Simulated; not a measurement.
Initial-state core-level shifts of neutral bohrium when its valence configuration changes from [Rn] 5f14 6d5 7s2. All-electron calculation, scalar-relativistic Kohn-Sham, PBE, spin-unpolarised, spherical densities, finite nucleus; Fermi nuclear charge, rms radius 5.97 fm (estimated from 0.836 A^(1/3) + 0.57 fm). Program: a radial shooting solver on a logarithmic mesh with Libxc functionals. Shifts are changes of the shell-averaged eigenvalues in eV (positive: less bound); the change of the density at the nucleus, which sets a Mossbauer isomer shift, is in e/bohr^3, on a base of 2.567e+07.

5f13 6d6 7s2: 1s -7.070; 3d -8.050; 4s -7.891; 5s -7.471; density at nucleus +525
5f12 6d7 7s2: 1s -14.317; 3d -16.350; 4s -15.997; 5s -15.075; density at nucleus +1060
5f14 6d6 7s1: 1s +1.160; 3d +1.227; 4s +1.213; 5s +1.213; density at nucleus -873
5f14 6d4 7s2 7p1: 1s -3.528; 3d -3.571; 4s -3.560; 5s -3.558; density at nucleus +207
5f13.5 6d5.5 7s2: 1s -3.513; 3d -3.994; 4s -3.918; 5s -3.719; density at nucleus +261
5f12 6d6 7s2 7p1: 1s -18.265; 3d -20.346; 4s -19.977; 5s -19.045; density at nucleus +1300
5f14 6d7: 1s +2.131; 3d +2.262; 4s +2.237; 5s +2.240; density at nucleus -1671
5f13 6d5 7s2 7p1: 1s -10.814; 3d -11.840; 4s -11.668; 5s -11.241; density at nucleus +749
5f14 6d3 7s2 7p2: 1s -7.104; 3d -7.200; 4s -7.172; 5s -7.160; density at nucleus +419

Cost: 10 timed runs behind this took 0.18 to 0.2 s of wall time each (median 0.19 s), on one thread (processor not recorded).
